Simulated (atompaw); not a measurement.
**What the settings do to the PAW (atompaw) potential of Np (Z = 93)**

Base potential:

atompaw 4.2.0.5 input, output lines left out:

```
Np 93
GGA-PBE scalarrelativistic loggrid 2001 logderivrange -6 5 276
7 7 6 5 0 0
7 1 0
6 2 1
5 3 4
0 0 0
c
c
c
c
c
v
v
c
c
c
c
v
v
c
c
c
v
c
v
3
3.00 2.70 2.50 1.75
n
n
y
2.75
n
y
4.95
n
custom polynom vanderbiltortho besselshape
4 1 troulliermartins
1.85
3.00
2.55
3.00
3.00
3.00
3.00
3.00
```

All-electron outer shells of the reference configuration (PBE, scalar-relativistic, ld1.x):

```csv
shell,level (eV),outermost node (bohr),outermost maximum (bohr)
5p,-217.36,0.40,0.69
5d,-104.66,0.42,0.78
6s,-49.96,0.76,1.32
6p,-23.99,0.87,1.58
7s,-4.30,1.71,3.42
5f,-4.27,0.43,1.02
6d,-2.26,1.05,2.35
7p,-1.14,2.17,4.92
```

Cutoffs, loose and tight: the cutoffs (Ry, on a coarse ladder) from which the occupation-weighted sum of valence levels, in a spherical-Bessel basis at the reference potential, stays within 10 and 1 mRy of its value at 400 Ry. They see the waves, projectors and local potential, not the compensation charge or the core. A dash means not determined.

A true bound ghost makes a file unfit for plane-wave use even where its test errors are small: the radial tests pick states by their node count and pass the ghost by.

| change | outcome | cutoff, loose | cutoff, tight | bound ghosts |
| --- | --- | --- | --- | --- |
| base | generated | 18 Ry | 25 Ry | none |
| local potential ultrasoft scheme with l = 4 at 1 Ry, radius 2.50 bohr | generated | 18 Ry | 25 Ry | none |
| augmentation besselshape compensation charge, radius 2.84 bohr; PAW radius 3.00 bohr; waves and projectors: custom polynom vanderbiltortho | generated | 18 Ry | 25 Ry | none |
| reference 5f4 6s2 6p6 6d0 7s0 7p0 | generated | 18 Ry | 25 Ry | none |

Problem. What comes out with this change to the base: augmentation besselshape compensation charge, radius 2.70 bohr; PAW radius 3.00 bohr; waves and projectors: modrrkj vanderbiltortho?

Solution. outcome: generated; cutoff, loose: 15 Ry; cutoff, tight: 21 Ry; bound ghosts: none.

Problem. What comes out with this change to the base: wave 7p (bound): rc 3.00 bohr becomes 7p (bound): rc 2.44 bohr?

Solution. outcome: generated; cutoff, loose: 18 Ry; cutoff, tight: 30 Ry; bound ghosts: p.

Problem. What comes out with this change to the base: all radii scaled by about 0.87 (s 1.60, p 2.22, d 2.60, f 2.60 bohr); local potential troulliermartins scheme with l = 4 at 1 Ry, radius 2.18 bohr; augmentation besselshape compensation charge, radius 2.34 bohr; PAW radius 2.60 bohr; waves and projectors: custom polynom vanderbiltortho; core correction smooth core density matched at 1.52 bohr?

Solution. outcome: generated; cutoff, loose: 25 Ry; cutoff, tight: 45 Ry; bound ghosts: none.

Run times: 7 timed runs behind this took 8.7 to 11 s of wall time each (median 11 s), on one thread (processor not recorded).
